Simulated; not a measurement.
Minus the highest occupied eigenvalue as an estimate of the ionisation energy, Pb to Pb19+. The LB94 potential has the -1/r tail that LDA and GGA lack but no energy functional. Calculated with a radial shooting solver on a logarithmic mesh with Libxc functionals: Dirac Kohn-Sham, LB94 model potential, spin-unpolarised, spherical densities, finite nucleus; open shells fill j = l - 1/2 first; Fermi nuclear charge, rms radius 5.5012 fm.

[
 {"species": "Pb", "configuration": "[Hg] 6p2", "HOMO": "6p1/2", "-e(HOMO) (eV)": "8.351", "<r> (bohr)": "2.88", "IE, NIST (eV)": "7.417", "kind": "exp."},
 {"species": "Pb+", "configuration": "[Hg] 6p1", "HOMO": "6p1/2", "-e(HOMO) (eV)": "16.428", "<r> (bohr)": "2.65", "IE, NIST (eV)": "15.032", "kind": "exp."},
 {"species": "Pb2+", "configuration": "[Hg]", "HOMO": "6s1/2", "-e(HOMO) (eV)": "34.549", "<r> (bohr)": "2.13", "IE, NIST (eV)": "31.937", "kind": "exp."},
 {"species": "Pb3+", "configuration": "[Xe] 4f14 5d10 6s1", "HOMO": "6s1/2", "-e(HOMO) (eV)": "45.594", "<r> (bohr)": "2.05", "IE, NIST (eV)": "42.333", "kind": "exp."},
 {"species": "Pb4+", "configuration": "[Xe] 4f14 5d10", "HOMO": "5d5/2", "-e(HOMO) (eV)": "69.562", "<r> (bohr)": "1.28", "IE, NIST (eV)": "68.8", "kind": "semi-emp."},
 {"species": "Pb5+", "configuration": "[Xe] 4f14 5d9", "HOMO": "5d5/2", "-e(HOMO) (eV)": "86.262", "<r> (bohr)": "1.24", "IE, NIST (eV)": "83", "kind": "theory"},
 {"species": "Pb6+", "configuration": "[Xe] 4f14 5d8", "HOMO": "5d5/2", "-e(HOMO) (eV)": "103.75", "<r> (bohr)": "1.21", "IE, NIST (eV)": "100", "kind": "theory"},
 {"species": "Pb7+", "configuration": "[Xe] 4f14 5d7", "HOMO": "5d5/2", "-e(HOMO) (eV)": "121.96", "<r> (bohr)": "1.18", "IE, NIST (eV)": "120", "kind": "theory"},
 {"species": "Pb8+", "configuration": "[Xe] 4f14 5d6", "HOMO": "5d5/2", "-e(HOMO) (eV)": "140.85", "<r> (bohr)": "1.16", "IE, NIST (eV)": "138", "kind": "theory"},
 {"species": "Pb9+", "configuration": "[Xe] 4f14 5d5", "HOMO": "5d5/2", "-e(HOMO) (eV)": "160.39", "<r> (bohr)": "1.13", "IE, NIST (eV)": "158", "kind": "theory"},
 {"species": "Pb10+", "configuration": "[Xe] 4f14 5d4", "HOMO": "5d3/2", "-e(HOMO) (eV)": "184.34", "<r> (bohr)": "1.09", "IE, NIST (eV)": "182", "kind": "theory"},
 {"species": "Pb11+", "configuration": "[Xe] 4f14 5d3", "HOMO": "5d3/2", "-e(HOMO) (eV)": "205.44", "<r> (bohr)": "1.07", "IE, NIST (eV)": "203", "kind": "theory"},
 {"species": "Pb12+", "configuration": "[Xe] 4f14 5d2", "HOMO": "5d3/2", "-e(HOMO) (eV)": "227.12", "<r> (bohr)": "1.05", "IE, NIST (eV)": "224", "kind": "theory"},
 {"species": "Pb13+", "configuration": "[Xe] 4f14 5d1", "HOMO": "5d3/2", "-e(HOMO) (eV)": "249.38", "<r> (bohr)": "1.03", "IE, NIST (eV)": "245", "kind": "semi-emp."},
 {"species": "Pb14+", "configuration": "[Xe] 4f14", "HOMO": "5p3/2", "-e(HOMO) (eV)": "340.19", "<r> (bohr)": "0.914", "IE, NIST (eV)": "338", "kind": "semi-emp."},
 {"species": "Pb15+", "configuration": "[Kr] 4d10 4f14 5s2 5p5", "HOMO": "5p3/2", "-e(HOMO) (eV)": "365.53", "<r> (bohr)": "0.903", "IE, NIST (eV)": "374", "kind": "theory"},
 {"species": "Pb16+", "configuration": "[Kr] 4d10 4f14 5s2 5p4", "HOMO": "5p3/2", "-e(HOMO) (eV)": "391.32", "<r> (bohr)": "0.893", "IE, NIST (eV)": "401", "kind": "theory"},
 {"species": "Pb17+", "configuration": "[Kr] 4d10 4f14 5s2 5p3", "HOMO": "5p3/2", "-e(HOMO) (eV)": "417.56", "<r> (bohr)": "0.883", "IE, NIST (eV)": "427", "kind": "theory"},
 {"species": "Pb18+", "configuration": "[Kr] 4d10 4f14 5s2 5p2", "HOMO": "5p1/2", "-e(HOMO) (eV)": "475.49", "<r> (bohr)": "0.816", "IE, NIST (eV)": "478", "kind": "theory"},
 {"species": "Pb19+", "configuration": "[Kr] 4d10 4f14 5s2 5p1", "HOMO": "5p1/2", "-e(HOMO) (eV)": "504.26", "<r> (bohr)": "0.808", "IE, NIST (eV)": "507", "kind": "theory"}
]

Reference values: NIST Atomic Spectra Database (exp. = measured, semi-emp. = semi-empirical, theory = theoretical value adopted there). Spin polarisation and multiplet splitting are left out.

Beside tabulated values, note that spin-unpolarised runs miss the spin-polarisation part of the exchange energy of open shells.

Cost: 20 timed runs behind this took 0.11 to 2.8 s of wall time each (median 0.13 s), on one thread (processor not recorded).
